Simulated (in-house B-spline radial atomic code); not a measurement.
## Ionising the nobelium ion No⁷⁺ with different functionals

Computed with an all-electron radial atomic-structure program (B-spline basis): scalar-relativistic (spin-free X2C) Hamiltonian, Fermi nucleus of rms radius 5.89892 fm, spin-polarised at highest spin, spherical fractional occupations for the functionals, the average over the highest-spin determinants for Hartree-Fock. The ionisation energy is the difference of two self-consistent energies, [Rn] 5f9 → [Rn] 5f8, without Breit or QED terms; ε is the level of the shell that loses the electron (its least bound occupied spin orbital). There is no spin-orbit coupling in this Hamiltonian.

Hybrids are left out here: with spherical fractional occupations of an open shell their exact exchange keeps a self-interaction that integer-occupation calculations don't have.

| method | rung | ΔSCF (eV) | -ε(5f) (eV) |
| --- | --- | --- | --- |
| Hartree-Fock | Hartree-Fock | 117.40 | 120.05 |
| LDA VWN5 | LDA | 121.39 | 110.92 |
| LDA PW92 | LDA | 121.38 | 110.91 |
| LDA exchange-only | LDA | 119.06 | 108.65 |
| PBE | GGA | 120.96 | 110.52 |
| PBEsol | GGA | 121.05 | 110.60 |
| BLYP | GGA | 120.67 | 110.22 |
| RPBE | GGA | 120.90 | 110.46 |
| PW91 | GGA | 121.07 | 110.62 |
| BP86 | GGA | 121.11 | 110.65 |
| AM05 | GGA | 121.15 | 110.69 |
| OLYP | GGA | 121.60 | 111.13 |
| TPSS | meta-GGA | 120.68 | 110.26 |
| SCAN | meta-GGA | 120.54 | 110.18 |
| r2SCAN | meta-GGA | 120.27 | 109.95 |
| M06-L | meta-GGA | 120.27 | 109.92 |
| revTPSS | meta-GGA | 120.75 | 110.33 |

**Question.** How do they compare with the NIST value?

**Answer.** NIST lists 119 eV ± 2.1 (tabulated theory, ground level to ground level). Errors run from -1.60 to +2.60 eV; all lie within about twice that uncertainty, so the table can't rank the methods. Hartree-Fock also lacks correlation.

Cost: 17 timed runs behind this took 0.32 to 3.6 s of wall time each (median 0.36 s), on one thread (processor not recorded).
